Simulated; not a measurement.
Gas-phase electronic energies from the program, PBE0-D4/def2-TZVP geometries. CBS: MP2 limit from def2 TZ/QZ plus the TZ coupled-cluster correction, frozen cores. For Ge outer-core shells are correlated without core-valence functions, which leaves a few kJ/mol of doubt a bond. Scalar relativity is left out up to krypton. Each species was taken in one conformer, which may not be the lowest.

`C#[C][Ge]([F])([F])[Cl]` + `NCN` → `C#CNCN` + `[F][GeH]([F])[Cl]`  (substitution at a C–Ge bond)

`C#[C][Ge]([F])([F])[Cl]`:

```xyz
7

C    -0.786    1.092   -1.565
C    -0.307    0.477   -0.650
Ge    0.417   -0.496    0.768
F     0.427    0.447    2.193
F     2.056   -0.870    0.456
Cl   -0.600   -2.291    1.174
H    -1.208    1.641   -2.376
```

`NCN`:

Cartesian coordinates in Å:
```
N -0.984 -0.548 0.727
C 0.178 -0.469 -0.119
N 0.725 0.878 -0.237
H -0.803 -0.057 1.595
H -1.780 -0.100 0.291
H -0.092 -0.921 -1.083
H 0.965 -1.095 0.314
H 1.649 0.858 -0.654
H 0.142 1.453 -0.834
```

`C#CNCN`:

```xyz
11

C     1.492    0.497   -2.229
C     0.755    0.574   -1.281
N    -0.100    0.606   -0.250
C    -0.131   -0.560    0.650
N    -1.280   -0.606    1.496
H     2.135    0.441   -3.073
H    -0.121    1.491    0.239
H    -0.111   -1.438    0.002
H     0.766   -0.594    1.280
H    -1.270    0.115    2.204
H    -2.135   -0.526    0.962
```

`[F][GeH]([F])[Cl]`:

Cartesian coordinates in Å:
```
F -0.335 -1.066 -1.282
Ge -0.036 -0.077 0.084
F 1.652 -0.189 0.360
Cl -0.472 1.916 -0.452
H -0.809 -0.584 1.291
```

```
                  species  CCSD(T)/CBS(def2) energy (Eh)
`C#[C][Ge]([F])([F])[Cl]`                    -2812.23968
                    `NCN`                     -151.05695
                 `C#CNCN`                     -227.08257
      `[F][GeH]([F])[Cl]`                    -2736.19042
```

Task: Work out ΔE.

Result: ΔE = (-227.08257) + (-2736.19042) − (-2812.23968) − (-151.05695) = 0.02364 Eh = +62.1 kJ/mol.

Largest T1 diagnostic among the species: 0.012.

From PBE to PBE0 (25 % exact exchange), in def2-TZVPP and without D4, ΔE moves by +4.1 kJ/mol. In def2-TZVPP, CCSD(T) changes the Hartree–Fock value by +11.9 kJ/mol (the triples alone add +0.7 kJ/mol) and MP2 changes it by +12.1 kJ/mol.

Wall times of runs on species here (5 to 11 atoms): PBE0-D4/def2-TZVPP single point (4 runs), 1.9 to 3.2 s each; PBE0-D4/def2-TZVP relaxation (4 runs), 14 to 27 s each; PBE0-D4/def2-TZVP vibrational analysis (3 runs), 49 s to 2.2 min each; CCSD(T)/def2-TZVPP single point (4 runs), 27 s to 3.3 min each. They ran on 2 to 4 threads of Arm Neoverse V1 or Arm Neoverse V2 (where recorded). Some hosts were shared, so the times are rough. The program was a development build.
